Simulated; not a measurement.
In(AsMe3)H3 (C3H12AsIn). Total charge 0; singlet. Geometry PBE-D4/def2-SVP, basis def2-TZVP.

```xyz
17

In    0.903   -1.058    2.457
As    0.009   -0.010    0.009
C    -1.932    0.018   -0.280
C     0.473    1.858   -0.374
C     0.621   -0.895   -1.632
H    -2.179    0.457   -1.267
H    -2.406    0.615    0.524
H    -2.320   -1.017   -0.224
H     0.062    2.503    0.426
H     1.576    1.961   -0.377
H     0.066    2.174   -1.355
H     1.727   -0.864   -1.668
H     0.299   -1.954   -1.611
H     0.205   -0.395   -2.529
H     0.371   -2.706    2.182
H    -0.075   -0.017    3.477
H     2.600   -0.670    2.241
```

| run | HOMO (eV) | LUMO (eV) |
| --- | --- | --- |
| A | -7.26 | 0.09 |
| B | -8.37 | 0.71 |
| C | -9.97 | 1.81 |
| D | -6.39 | -0.22 |

In the def2 sets In takes a core potential; there is no spin–orbit coupling. LC-ωPBE has ω = 0.4 bohr⁻¹.

The runs used BHLYP, LC-ωPBE, PBE0, r2SCAN. Estimate which is which.

A PBE0 (25 % exact exchange); B BHLYP (50 % exact exchange); C LC-ωPBE (range-separated); D r2SCAN (0 % exact exchange). Exact exchange lowers occupied and raises empty levels; among semilocal functionals meta-GGAs tend to open the gap a little, and such runs are hard to tell apart. The gap grows from 6.17 eV (r2SCAN) to 11.78 eV (LC-ωPBE).

Time and hardware: 4 timed runs behind this (inputs of 17 atoms) took 5.5 to 11 s of wall time each, on 4 threads of Arm Neoverse V1. Of these: LC-wPBE/def2-TZVP single point, 5.5 s. Launch command: `dft run in.yaml --threads 4 --pin off --events-out ev --progress --plain --max-ram 4787MiB`. The hosts were shared with other jobs. The program was a development build.
